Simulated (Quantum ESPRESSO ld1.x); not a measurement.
ld1.x (Quantum ESPRESSO 7.5) input

```
 &input
    zed=91.0,
    iswitch=1,
    rel=1,
    dft='PBE',
    config='[Ne] 3s2 3p5',
    prefix='ld1',
    max_out_wfc=37,
    file_charge='ld1.rho',
 /
```

Command: `OMP_NUM_THREADS=1 ld1.x < ld1.in > ld1.out`

It prints (banner and zero overlaps left out):

```
     Program LD1 v.7.5 starts

     --------------------------- All-electron run ----------------------------

     scalar relativistic calculation

     atomic number is 91.00
     dft =PBE   lsd =0 sic =0 latt =0  beta=0.20 tr2=1.0E-14
     Exchange-correlation= PBE
                           (   1   4   3   4   0   0   0)
     mesh =2141 r(mesh) = 100.39782 a.u. xmin = -8.00 dx = 0.00800
     1 Ry =  13.60569312 eV, c = 137.03599908

     n l     nl                  e(Ry)          e(Ha)          e(eV)
     1 0     1S 1( 2.00)     -8788.9937     -4394.4968   -119580.3506
     2 0     2S 1( 2.00)     -2012.2048     -1006.1024    -27377.4411
     2 1     2P 1( 6.00)     -1755.9872      -877.9936    -23891.4235
     3 0     3S 1( 2.00)      -795.5057      -397.7529    -10823.4064
     3 1     3P 1( 5.00)      -721.8484      -360.9242     -9821.2482

     final scf error:  7.9E-16 reached in  28 iterations

     Etot =  -40799.800911 Ry,  -20399.900456 Ha, -555109.570677 eV

     Ekin =   49836.050194 Ry,   24918.025097 Ha,  678054.005404 eV
     Encl =  -93779.091222 Ry,  -46889.545611 Ha,-1275929.536515 eV
     Eh   =    3593.732509 Ry,    1796.866255 Ha,   48895.221686 eV
     Exc  =    -450.492393 Ry,    -225.246196 Ha,   -6129.261252 eV
```

Run on one thread of a shared host, so times are rough (Intel(R) Xeon(R) Processor @ 2.60GHz): 0.57 s of CPU time, 0.6 s wall, 28 iterations on 2141 mesh points.
